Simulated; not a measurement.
An input meant for ZnMe(OMe) (C2H6OZn) (charge 0, singlet).

```yaml
crystal:
  periodic: [false, false, false]
  atoms:
    - {symbol: Zn, position_ang: [0.284672, 0.020698, 0.504662]}
    - {symbol: C, position_ang: [0.100044, -0.741302, 2.280431]}
    - {symbol: H, position_ang: [-0.908589, -0.955673, 2.433965]}
    - {symbol: H, position_ang: [0.381546, -0.159495, 3.043060]}
    - {symbol: H, position_ang: [0.436017, -1.766913, 2.334517]}
    - {symbol: O, position_ang: [0.968121, 0.885505, -0.988375]}
    - {symbol: C, position_ang: [-0.084141, 0.826642, -2.218188]}
    - {symbol: H, position_ang: [-1.164410, 1.235143, -2.054029]}
    - {symbol: H, position_ang: [-0.207888, -0.423313, -2.540451]}
    - {symbol: H, position_ang: [0.601198, 1.351997, -2.822918]}
basis:
  gaussian: {orbitals: cc-pVDZ, fitting: {mean_field: cc-pVTZ-jkfit}}
hamiltonian: {xc: {name: wPBEh}, pseudopotentials: {relativity: none}}
scf: {omitted_lower_state_checks: [starts]}
relax: {f_tol: 0.0001, max_steps: 2}
```

```sh
$ dft run in.yaml --threads 4 --pin off --events-out ev --progress --plain --max-ram 3916MiB
```

(1) Predict how the program answers.

Results:

(1) The input was rejected before any iteration.
```
Functional definition: wPBEh
Error: [file] the basis set cc-pVTZ-JKFIT has no functions for Zn
```

The run behind this (10 atoms in its input) lasted 0.15 s of wall time on 4 threads of Intel Xeon at 2.7 GHz. The host was shared, so the time is rough. The program was a development build.
